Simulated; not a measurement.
All-electron atom: At XXXIV in [Kr] 4d10 4f6 (the NIST ground configuration).

Calculated with a radial shooting solver on a logarithmic mesh with Libxc functionals: scalar-relativistic Kohn-Sham, PBE, spin-polarised, spherical densities, finite nucleus; open shells are filled with parallel spins first (spin-orbit coupling, left out, can overturn this in heavy ions); Fermi nuclear charge, rms radius 5.5391 fm.

Energy parts (hartree):
part                       energy
total                 -22291.9912
kinetic                25525.0382
electron-nucleus      -53535.2390
Hartree                 6082.1759
exchange-correlation    -363.9661

Orbitals (lengths in bohr, moments of r in powers of bohr; r(90%) holds 90 % of the orbital's charge):
orbital,occ.,eigenvalue (hartree),r(90%)
1s up,1,-3566.450,0.0281
1s down,1,-3566.451,0.0281
2s up,1,-682.3549,0.100
2s down,1,-682.3442,0.100
2p up,3,-587.1107,0.0961
2p down,3,-587.1020,0.0961
3s up,1,-199.2188,0.243
3s down,1,-198.9228,0.242
3p up,3,-172.1421,0.251
3p down,3,-171.8364,0.251
3d up,5,-145.8469,0.235
3d down,5,-145.6133,0.235
4s up,1,-77.03331,0.498
4s down,1,-76.60543,0.499
4p up,3,-67.69465,0.529
4p down,3,-67.29295,0.530
4d up,5,-57.54926,0.549
4d down,5,-57.14991,0.551
4f up,6,-46.99490,0.540
4f down,0,-46.53494,0.543

The highest occupied level is 4f up at -1278.8 eV. The spin density at the nucleus is -67.2 e/bohr^3 (1s 0.2, 2s -14.1, 3s -141.1, 4s 87.8). Summed over all electrons, <r^2> = 4.258 bohr^2, which gives a Langevin (diamagnetic) susceptibility term of -3.37 x 10^-6 cm^3/mol. The density falls to 0.001 e/bohr^3 at r = 1.11 bohr. The electron density at the nucleus is 3.803e+06 e/bohr^3 (large components only).

Timing: the run behind this took 0.2 s of wall time on one thread of Arm Neoverse V2. The host was shared with other jobs.
